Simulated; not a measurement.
Exchange energies: the exact (Fock) value of the Kohn-Sham orbitals and density-functional approximations, as 100 (|E| - |E exact|)/|E exact|, negative where the magnitude is too small. Species: O+ [He] 2s2 2p3; Ba+ [Xe] 6s1; Br2+ [Ar] 3d10 4s2 4p3; Am2+ [Rn] 5f7. All-electron calculation, non-relativistic Kohn-Sham, PBE, spin-polarised, spherical densities, point nucleus. Program: a radial shooting solver on a logarithmic mesh with Libxc functionals. Every spin shell is full or empty, so the densities are truly spherical. Functionals are evaluated on that one density, not self-consistently.

| functional | O+ | Ba+ | Br2+ | Am2+ |
|---|---|---|---|---|
| exact (hartree) | -7.88514 | -188.965 | -88.9945 | -454.567 |
| LDA | -10.39 | -4.65 | -5.57 | -3.52 |
| B88 | -0.11 | +0.02 | +0.11 | +0.06 |
| PBE | -0.78 | -0.42 | -0.37 | -0.33 |
| PBEsol | -4.40 | -2.19 | -2.51 | -1.68 |
| revPBE | +0.03 | -0.30 | -0.17 | -0.26 |
| PW91 | -0.40 | -0.01 | +0.06 | +0.04 |
| WC | -2.32 | -0.82 | -0.94 | -0.58 |
| AM05 | -8.55 | -4.36 | -5.10 | -3.35 |
| SOGGA | -4.49 | -2.20 | -2.52 | -1.68 |
| APBE | +0.57 | +0.28 | +0.48 | +0.21 |
| TPSS | +0.35 | -0.33 | -0.05 | -0.47 |
| r2SCAN | -0.06 | -0.14 | +0.01 | -0.22 |
| Tao-Mo | +0.25 | -0.83 | -0.62 | -0.83 |

Time and hardware: 4 timed runs behind this took 0.1 to 0.29 s of wall time each, on one thread (processor not recorded).
